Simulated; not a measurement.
These are the program with PBE-D3(BJ)/def2-SVP // PBE0-D3(BJ)/def2-SVP values and carry that method's errors. Isolated molecules, 0 K electronic values unless said otherwise. One relaxed conformer stands for a flexible species; it need not be the lowest.  In the def2 sets, heavy atoms carry core potentials.

Reference species (SMILES): `C[N](C)[Sn]([CH3])([N](C)C)[N](C)C` (neutral, multiplicity 1).

| Property | Value |
|---|---|
| hole reorganisation energy (four-point) | 0.732 eV |
| HOMO | -4.29 eV |
| vertical ionisation energy (Delta-SCF) | 6.54 eV |
| adiabatic ionisation energy (no zero-point term) | 6.31 eV |

After one change: the hole reorganisation energy (four-point) falls by 0.234 eV; the HOMO goes up by 0.04 eV; the vertical ionisation energy (Delta-SCF) decreases by 0.13 eV; the adiabatic ionisation energy (no zero-point term) increases by 0.07 eV.

Q: Which change was made? The new species is one of these.
(A) `C[N](C)[Sn]([N](C)C)([N](C)C)[C](C)(C)C`
(B) `C[N](C)[Sn]([c]1ccccc1)([N](C)C)[N](C)C`
(C) `C[N](C)[Sn]([N](C)C)([N](C)C)[C](F)(F)F`
(D) `C[N](C)[Sn]([CH2]C(F)(F)F)([N](C)C)[N](C)C`

A: A, `C[N](C)[Sn]([N](C)C)([N](C)C)[C](C)(C)C`
